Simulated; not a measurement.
Kr+, configuration [Ar] 3d9 4s2 4p6 (not the ground configuration). Calculated with a radial shooting solver on a logarithmic mesh with Libxc functionals: Dirac Kohn-Sham, BLYP, spin-unpolarised, spherical densities, point nucleus; open shells fill j = l - 1/2 first.

X-ray form factor f0, the Fourier transform of the density (f0(0) = 35):

sin(theta)/lambda (1/angstrom),f0 (electrons)
0.05,34.419
0.1,32.840
0.15,30.659
0.2,28.301
0.25,26.065
0.3,24.092
0.4,20.937
0.5,18.474
0.6,16.334
0.8,12.623
1,9.811
1.25,7.611
1.5,6.402
2,5.079

Run time: the calculation behind this took 0.11 s of wall time on one thread (processor not recorded).
